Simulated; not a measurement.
Basis-set extrapolation for C₇H₁₄, SMILES `C=C(C)C(C)(C)C` (PBE0-D4/def2-TZVP geometry, frozen core, the Gaussian-basis code of the program). Multiplicity 1, RHF reference.

```tsv
	def2-TZVPP	def2-QZVPP
HF	-273.309888	-273.322553
MP2 correlation	-1.218828	-1.293528
CCSD(T) correlation	-1.342881	not run
```

Energies in hartree. Use E(X) = E(∞) + A·exp(−7.88·√X) for Hartree–Fock and E(X) = E(∞) + B·X^(−2.97) for correlation, with X = 3 and 4, and add CCSD(T) minus MP2 of the smaller set to the MP2 limit.

What is the CCSD(T) energy at the basis-set limit?

HF limit: -273.322553 + (-0.012665) × 0.13774 = -273.32430. MP2 limit: -1.293528 + (-0.074700) × 0.74074 = -1.34886. Higher-order term: -1.342881 − (-1.218828) = -0.12405. Total: -274.79721 hartree, 3.93 eV below CCSD(T)/def2-TZVPP.

Wall-clock time of a run on this molecule: PBE0-D4/def2-TZVP relaxation, 25 s. It ran on one NVIDIA H100 GPU, with 2 threads of AMD EPYC 7R13. Shared host and GPU; development build.
